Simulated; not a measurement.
Reactions of ClF₂H₃Si₂ (`F[Si](F)([SiH3])Cl`).

Program: an electronic-structure code. Geometries: PBE0-D4/def2-TZVP. ΔE: electronic, gas phase. CCSD(T)/CBS adds triple-zeta CCSD(T) − MP2 to the extrapolated MP2 energy (def2 sets, frozen cores). This one scheme is used for every species. Functionals use def2-TZVPP. For Ge outer-core shells are correlated without core-valence functions, which leaves a few kJ/mol of doubt a bond. Scalar relativity is left out up to krypton. Each species was taken in one conformer, which may not be the lowest.

```tsv
reaction	CCSD(T)/CBS(def2) (kcal/mol)
`F[Si](F)([SiH3])Cl` + `CC` → `CC[Si](F)(F)Cl` + SiH₄	?
`F[Si](F)([SiH3])Cl` + H₂O → `O[Si](F)([SiH3])Cl` + H–F	8.3
`F[Si](F)([SiH3])Cl` + `C[O][GeH]([OH])[Cl]` → `C[O][GeH]([Cl])[O][SiH3]` + `F[SiH](F)Cl`	-25.9
`F[Si](F)([SiH3])Cl` + NH₃ → `N[Si](F)([SiH3])Cl` + H–F	19.2
`F[Si](F)([SiH3])Cl` + NH₃ → `N[SiH3]` + `F[SiH](F)Cl`	-11.2
```

Problem. Fill in the missing values. (Estimate.)

Solution. The calculation gave: `F[Si](F)([SiH3])Cl` + `CC` → `CC[Si](F)(F)Cl` + SiH₄: -3.7 kcal/mol.

Largest T1 diagnostic: 0.012, for `F[Si](F)([SiH3])Cl`.

Wall times of runs on species here: PBE0-D4/def2-TZVP vibrational analysis (12 runs), 0.8 s to 3.8 min each. They ran on 2 to 4 threads of various AMD EPYC, Arm Neoverse and Intel Xeon processors (where recorded). Some shared hosts; development build.
